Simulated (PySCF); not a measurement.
Rows and methods have been separated. Pair them.

Cu(AsH3)Ph, C6H8AsCu (singlet state).
SMILES: `[AsH3]->[Cu][c]1ccccc1`

The closed-shell ground state was solved 3 times with PySCF (density fitting, gas phase), always in the pcSseg-1 (pcSseg-2 on Cu) basis (256 functions), with these functionals: B3LYP, PBE and PBE0. Isolated species at its PBE0-D3(BJ)/def2-SVP geometry, gas phase. The calculation is non-relativistic and has no spin–orbit coupling, an omission that weighs most on arsenic.

| row | total energy (Eh) | HOMO (eV) | LUMO (eV) | dipole (D) |
| --- | --- | --- | --- | --- |
| P | -4109.7285 | -5.90 | -0.83 | 6.32 |
| Q | -4108.8139 | -6.06 | -0.64 | 6.57 |
| R | -4108.7536 | -4.95 | -1.45 | 5.88 |

Task: Which functional belongs to which row?

Result: P = B3LYP, Q = PBE0, R = PBE. By rising HOMO–LUMO gap: PBE (GGA) 3.50 eV; B3LYP (global hybrid, 20 % exact exchange) 5.07 eV; PBE0 (global hybrid, 25 % exact exchange) 5.42 eV. Total energies of different functionals aren't bounds to one another; each is stationary for its own functional.

Wall-clock times with 16 atoms in the input: B3LYP/pcSseg-1 Cu:pcSseg-2 NMR shielding, 68 s; PBE0/pcSseg-1 Cu:pcSseg-2 NMR shielding, 91 s; PBE/pcSseg-1 Cu:pcSseg-2 NMR shielding, 1.9 min. They ran on one thread of Arm Neoverse V1. This isn't a like-for-like benchmark. The hosts were shared with other jobs, which can slow a run.
